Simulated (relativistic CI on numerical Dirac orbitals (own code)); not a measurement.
## Forbidden lines of Hs³⁶⁺

Computed by Dirac-Coulomb-Breit CI, orbitals from a KLI potential per configuration, model QED (radiative potential, 1s self-energy scaled to tabulated hydrogen-like ionisation energies), unscaled Slater integrals (own radial code, finite nucleus).

Configurations in the expansion (outside the closed core [Kr] 4d10 4f14): 5s2 5p6 5d4, 5s2 5p6 5d3 5f, 5s2 5p5 5d5, 5s2 5p6 5d3 5g, 5s2 5p6 5d3 6s, 5s 5p6 5d5, 5s2 5p6 5d2 5f 6s, 5s2 5p6 5d3 6p, 5s 5p6 5d4 5f, 5s2 5p6 5d2 6s 6p, 5s2 5p6 5d3 6d, 5s2 5p6 5d2 6s2, 5s2 5p6 5d 5f 6s2, 5s2 5p6 5d 5g 6s2, 5s2 5p6 5d 6s2 6p, 5p6 5d6, 5p5 5d7. Double excitations out of closed p, d and f shells are left out; levels of such configurations are missing from the list, as are those of other unlisted configurations, and high levels can miss mixing partners.

| λ vac (Å) | Lower | Upper | Type | A (s⁻¹) | log gf |
| --- | --- | --- | --- | --- | --- |
| 332.44 | 5s2 5p6 5d4 3F_3 [5] | 5s2 5p6 5d4 3F_4 [17] | M1 | 8.55e+04 | -4.89 |
| 347.55 | 5s2 5p6 5d4 3F_3 [5] | 5s2 5p6 5d4 3F_2 [16] | M1 | 2.34e+05 | -4.67 |
| 358.50 | 5s2 5p6 5d4 5D_2 [6] | 5s2 5p6 5d4 3D_1 [22] | M1 | 3.22e+05 | -4.73 |
| 358.73 | 5s2 5p6 5d4 5D_0 [7] | 5s2 5p6 5d4 3D_1 [22] | M1 | 2.88e+05 | -4.78 |
| 375.29 | 5s2 5p6 5d4 5D_2 [6] | 5s2 5p6 5d4 3F_3 [21] | M1 | 3.74e+05 | -4.26 |
| 380.04 | 5s2 5p6 5d4 3H_5 [10] | 5s2 5p6 5d4 3H_6 [24] | M1 | 1.48e+05 | -4.38 |
| 380.51 | 5s2 5p6 5d4 3F_4 [3] | 5s2 5p6 5d4 3F_3 [13] | M1 | 1.38e+05 | -4.68 |
| 394.00 | 5s2 5p6 5d4 3H_4 [8] | 5s2 5p6 5d4 5D_4 [20] | M1 | 4.10e+05 | -4.07 |
| 394.96 | 5s2 5p6 5d4 5D_1 [2] | 5s2 5p6 5d4 5D_0 [7] | M1 | 6.52e+05 | -4.82 |
| 395.12 | 5s2 5p6 5d4 1I_6 [11] | 5s2 5p6 5d4 3H_6 [24] | M1 | 1.25e+05 | -4.42 |
| 395.21 | 5s2 5p6 5d4 5D_3 [9] | 5s2 5p6 5d4 3F_3 [21] | M1 | 2.23e+05 | -4.44 |
| 395.25 | 5s2 5p6 5d4 5D_1 [2] | 5s2 5p6 5d4 5D_2 [6] | M1 | 3.99e+05 | -4.33 |
| 398.49 | 5s2 5p6 5d4 5D_3 [9] | 5s2 5p6 5d4 5D_4 [20] | M1 | 1.37e+05 | -4.53 |
| 403.13 | 5s2 5p6 5d4 5D_2 [4] | 5s2 5p6 5d4 3D_1 [12] | M1 | 2.64e+05 | -4.71 |
| 408.70 | 5s2 5p6 5d4 3F_4 [3] | 5s2 5p6 5d4 3H_5 [10] | M1 | 1.42e+05 | -4.41 |
| 421.55 | 5s2 5p6 5d4 3G_4 [14] | 5s2 5p6 5d4 3G_5 [23] | M1 | 1.22e+05 | -4.45 |
| 434.60 | 5s2 5p6 5d4 3P_0 [1] | 5s2 5p6 5d4 5D_1 [2] | M1 | 2.88e+05 | -4.61 |
| 435.97 | 5s2 5p6 5d4 3F_4 [3] | 5s2 5p6 5d4 3H_4 [8] | M1 | 2.60e+05 | -4.18 |
| 443.84 | 5s2 5p6 5d4 5D_2 [4] | 5s2 5p6 5d4 5D_3 [9] | M1 | 1.18e+05 | -4.61 |
| 460.06 | 5s2 5p6 5d4 3F_3 [5] | 5s2 5p6 5d4 5D_3 [9] | M1 | 1.68e+05 | -4.43 |

Terms are leading LS components. Brackets give the number of a level in order of energy, since labels repeat. The list gives strong lines, with weight on those to low levels, among the lowest 200 of 2221 levels, so that lines to higher ones, which can be the strongest, are missing. Levels whose partners in the same complex of configurations lie outside the list can be far off, and so can their lines. Rates are taken at the computed energies, electric ones in the length gauge.

At this charge energies of transitions that change n are usually good to better than 1 %, and those within a shell (Δn = 0) to a few per cent. Terms inside the open d or f shell come out 10 to 20 % too wide with unscaled integrals.

LS names give the leading component of a level, which can be under half, so a name can repeat, a term be missing and a line seem to break the LS rules.

Time and hardware: the calculation behind this took 1.8 s of wall time on one thread of AMD EPYC 9R45 (Zen 5). The host was shared with other jobs.
